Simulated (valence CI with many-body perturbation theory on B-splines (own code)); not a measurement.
**E1 line list for Ts³⁵⁺**

Method: relativistic CI+MBPT: four valence electrons over a frozen Dirac-Fock core [Xe] 4f14 5d10, radial functions for each j: 8 s, 8 p, 9 d, 9 f, 6 g, 3 h, 2 i, with the one-electron correlation potential Σ1, the two-electron term Σ2, the three-electron term Σ3, Breit, model QED; selected CI, second order for the rest, scaled by the run's own slope (own B-spline code, finite nucleus).

No measured spectrum was set against this ion. As an estimate, large intervals hold to a few tenths of a per cent, small ones and those within an open d or f shell to about a per cent. Core correlation moves these levels by up to 15000 cm⁻¹, and in measured spectra 5 to 20 % of such shifts remained as error; rates that hang on mixing are uncertain with them. The start configuration was taken from a lighter ion of the sequence.

Lines 1 to 50 of 126 in falling wavelength, among levels below 266420 cm⁻¹, chosen from the strongest by gf and those to the six lowest levels. Wavelengths and rates use the calculated energies. Electric multipoles are in the length gauge, E1 and E2 with the static RPA response of the core. Weak lines are less certain than strong ones. Lines between different terms over intervals too small for the method are left out, as are lines whose strength nearly cancels. The highest levels of a list are the least certain.

Levels are named by their leading jj configuration (3d3/2^4 stands for four electrons in 3d with j = 3/2), which in mixed levels can hold well under half, so a name can repeat and another be missing. Letters in brackets count levels of one name in rising energy.

| λ vac (nm) | Upper | Lower | A (s⁻¹) | log gf | Branch % |
| --- | --- | --- | --- | --- | --- |
| 2313 | (5f5/2^2 5f7/2^2) J=3 [b] | (5f5/2^3 6s) J=2 [b] | 3.93e-01 | -6.66 | 0.0 |
| 2032 | (5f5/2^3 6s) J=5 | (5f5/2^3 5f7/2) J=5 [c] | 3.17e-01 | -6.67 | 0.0 |
| 1937 | (5f5/2^2 5f7/2^2) J=5 [e] | (5f5/2^2 5f7/2 6s) J=6 | 5.55e-01 | -6.46 | 0.0 |
| 1427 | (5f5/2^2 5f7/2^2) J=6 [e] | (5f5/2^2 5f7/2 6s) J=5 | 9.86e-01 | -6.41 | 0.0 |
| 1222 | (5f5/2^2 5f7/2^2) J=6 [e] | (5f5/2^2 5f7/2 6s) J=6 | 1.96e+00 | -6.24 | 0.1 |
| 1214 | (5f5/2^2 5f7/2^2) J=4 [d] | (5f5/2^3 6s) J=3 | 1.05e+00 | -6.68 | 0.0 |
| 1134 | (5f5/2^3 6s) J=3 | (5f5/2^2 5f7/2^2) J=2 [c] | 8.37e+00 | -5.95 | 0.0 |
| 1098 | (5f5/2^2 5f7/2^2) J=4 [f] | (5f5/2^2 5f7/2 6s) J=5 | 5.42e+00 | -6.06 | 0.0 |
| 1047 | (5f5/2^3 6s) J=2 [b] | (5f5/2^2 5f7/2^2) J=2 [b] | 2.87e+00 | -6.63 | 0.0 |
| 779.0 | (5f5/2^2 5f7/2^2) J=2 [c] | (5f5/2^3 6s) J=2 [a] | 3.02e+01 | -5.86 | 0.1 |
| 719.0 | (5f5/2^3 6s) J=5 | (5f5/2^3 5f7/2) J=6 [b] | 1.29e+01 | -5.96 | 0.1 |
| 646.0 | (5f5/2^3 6s) J=2 [b] | (5f5/2^2 5f7/2^2) J=3 [a] | 2.43e+01 | -6.12 | 0.0 |
| 605.4 | (5f5/2^2 5f7/2 6s) J=6 | (5f5/2^2 5f7/2^2) J=5 [d] | 1.17e+01 | -6.08 | 0.0 |
| 575.0 | (5f5/2^3 6s) J=2 [b] | (5f5/2^2 5f7/2^2) J=2 [a] | 5.97e+00 | -6.83 | 0.0 |
| 572.0 | (5f5/2^2 5f7/2^2) J=3 [b] | (5f5/2^3 6s) J=2 [a] | 4.74e+00 | -6.79 | 0.0 |
| 571.2 | (5f5/2^2 5f7/2^2) J=4 [a] | (5f5/2^3 6s) J=5 | 3.53e+00 | -6.81 | 0.0 |
| 565.2 | (5f5/2^2 5f7/2 6s) J=5 | (5f5/2^2 5f7/2^2) J=5 [d] | 7.74e+00 | -6.39 | 0.0 |
| 554.1 | (5f5/2^3 6s) J=3 | (5f5/2^2 5f7/2^2) J=2 [b] | 3.58e+01 | -5.94 | 0.0 |
| 539.5 | (5f5/2^2 5f7/2^2) J=2 [c] | (5f5/2^3 6s) J=1 | 1.58e+02 | -5.46 | 0.6 |
| 517.9 | (5f5/2^2 5f7/2^2) J=3 [c] | (5f5/2^3 6s) J=3 | 6.46e+00 | -6.74 | 0.0 |
| 517.6 | (5f5/2^2 5f7/2^2) J=5 [a] | (5f5/2^3 6s) J=5 | 9.30e+00 | -6.39 | 0.0 |
| 509.4 | (5f5/2^2 5f7/2^2) J=4 [e] | (5f5/2^3 6s) J=3 | 9.57e+00 | -6.47 | 0.1 |
| 496.8 | (5f5/2^2 5f7/2^2) J=3 [d] | (5f5/2^3 6s) J=3 | 2.00e+02 | -5.29 | 2.2 |
| 464.0 | (5f5/2^2 5f7/2 6s) J=6 | (5f5/2^2 5f7/2^2) J=6 [d] | 4.19e+01 | -5.76 | 0.1 |
| 440.0 | (5f5/2^2 5f7/2 6s) J=5 | (5f5/2^2 5f7/2^2) J=6 [d] | 2.86e+02 | -5.04 | 0.3 |
| 427.2 | (5f5/2^2 5f7/2 6s) J=5 | (5f5/2^2 5f7/2^2) J=5 [c] | 1.11e+01 | -6.48 | 0.0 |
| 417.1 | (5f5/2^3 6s) J=3 | (5f5/2^2 5f7/2^2) J=3 [a] | 2.93e+02 | -5.27 | 0.1 |
| 386.3 | (5f5/2^3 6s) J=3 | (5f5/2^2 5f7/2^2) J=2 [a] | 1.71e+01 | -6.57 | 0.0 |
| 373.6 | (5f5/2^2 5f7/2 6s) J=5 | (5f5/2^2 5f7/2^2) J=4 [d] | 5.18e+01 | -5.92 | 0.1 |
| 359.6 | (5f5/2^2 5f7/2^2) J=3 [c] | (5f5/2^3 6s) J=2 [b] | 4.14e+01 | -6.25 | 0.3 |
| 349.3 | (5f5/2^2 5f7/2^2) J=3 [d] | (5f5/2^3 6s) J=2 [b] | 5.80e+02 | -5.13 | 6.5 |
| 337.5 | (5f5/2^3 6s) J=2 [a] | (5f5/2^3 5f7/2) J=2 [c] | 3.69e+02 | -5.50 | 0.0 |
| 335.7 | (5f5/2^3 6s) J=2 [a] | (5f5/2^3 5f7/2) J=3 [c] | 1.53e+02 | -5.89 | 0.0 |
| 318.6 | (5f5/2^2 5f7/2^2) J=4 [a] | (5f5/2^3 6s) J=4 | 1.48e+02 | -5.69 | 0.4 |
| 303.1 | (5f5/2^2 5f7/2 6s) J=6 | (5f5/2^2 5f7/2^2) J=6 [c] | 5.89e+01 | -5.98 | 0.2 |
| 301.3 | (5f5/2^2 5f7/2^2) J=5 [a] | (5f5/2^3 6s) J=4 | 3.06e+01 | -6.34 | 0.1 |
| 300.2 | (5f5/2^2 5f7/2^2) J=4 [b] | (5f5/2^3 6s) J=5 | 7.80e+01 | -6.02 | 0.4 |
| 292.7 | (5f5/2^2 5f7/2 6s) J=5 | (5f5/2^2 5f7/2^2) J=6 [c] | 2.00e+02 | -5.55 | 0.2 |
| 282.2 | (5f5/2^2 5f7/2 6s) J=6 | (5f5/2^2 5f7/2^2) J=7 [b] | 1.45e+01 | -6.65 | 0.0 |
| 277.8 | (5f5/2^3 6s) J=4 | (5f5/2^3 5f7/2) J=5 [b] | 2.71e+02 | -5.55 | 0.7 |
| 264.9 | (5f5/2^2 5f7/2^2) J=2 [d] | (5f5/2^3 6s) J=2 [a] | 5.50e+02 | -5.54 | 2.4 |
| 263.4 | (5f5/2^2 5f7/2^2) J=5 [b] | (5f5/2^3 6s) J=5 | 4.91e+02 | -5.25 | 3.7 |
| 255.0 | (5f5/2^2 5f7/2^2) J=6 [b] | (5f5/2^3 6s) J=5 | 5.36e+01 | -6.17 | 0.5 |
| 245.2 | (5f5/2^2 5f7/2 6s) J=5 | (5f5/2^2 5f7/2^2) J=4 [c] | 3.37e+01 | -6.48 | 0.0 |
| 244.2 | (5f5/2^2 5f7/2^2) J=4 [c] | (5f5/2^3 6s) J=5 | 9.22e+01 | -6.13 | 0.4 |
| 244.1 | (5f5/2^2 5f7/2^2) J=3 [c] | (5f5/2^3 6s) J=2 [a] | 7.34e+01 | -6.34 | 0.5 |
| 241.9 | (5f5/2^2 5f7/2 6s) J=6 | (5f5/2^2 5f7/2^2) J=6 [b] | 1.54e+02 | -5.76 | 0.4 |
| 239.3 | (5f5/2^2 5f7/2^2) J=3 [d] | (5f5/2^3 6s) J=2 [a] | 1.75e+02 | -5.98 | 2.0 |
| 235.2 | (5f5/2^2 5f7/2 6s) J=5 | (5f5/2^2 5f7/2^2) J=6 [b] | 1.41e+02 | -5.89 | 0.1 |
| 234.7 | (5f5/2^2 5f7/2 6s) J=6 | (5f5/2^2 5f7/2^2) J=5 [b] | 7.04e+01 | -6.12 | 0.2 |

The calculation behind this took 5.6 min on one thread of Intel Xeon at 2.3 GHz. The host was shared with other jobs.
